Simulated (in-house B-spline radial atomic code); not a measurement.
Ionisation energies along the 23-electron series, configuration [Ar] 3d5, as differences of self-consistent energies. NIST's values go from ground level to ground level; the uncertainty of those that are theory runs from under 0.1 % in few-electron ions to several per cent in heavy many-electron ones. Computed with a radial B-spline atomic code at the basis-set limit: non-relativistic Hartree-Fock, average of the configuration, point nuclei.

For ions that NIST doesn't list, the configuration is carried over from the isoelectronic series.

This level leaves out relativity, spin-orbit splitting included, which matters for heavy ions.

| ion | configuration after | ionisation energy (eV) | IE/(q+1)² (eV) | -ε less Coulomb ΔSCF (eV) |
| --- | --- | --- | --- | --- |
| Cn89+ | [Ar] 3d4 | 13385.3 | 1.6525 | 2.7206 |
| Fl91+ | [Ar] 3d4 | ? | ? | ? |
| Mc92+ | [Ar] 3d4 | 14254.9 | 1.6482 | 2.7226 |
| Lv93+ | [Ar] 3d4 | 14550.8 | 1.6468 | 2.7233 |
| Ts94+ | [Ar] 3d4 | ? | ? | ? |
| Og95+ | [Ar] 3d4 | 15151.7 | 1.6441 | 2.7245 |

Task: Fill in the row of Fl91+.

Result: ionisation energy (eV): 13962.0; IE/(q+1)² (eV): 1.6496; -ε less Coulomb ΔSCF (eV): 2.722.

Task: Fill in the row of Ts94+.

Result: ionisation energy (eV): 14849.8; IE/(q+1)² (eV): 1.6454; -ε less Coulomb ΔSCF (eV): 2.7239.

Time and hardware: 12 timed runs behind this took 0.03 to 0.07 s of wall time each (median 0.05 s), on one thread (processor not recorded).
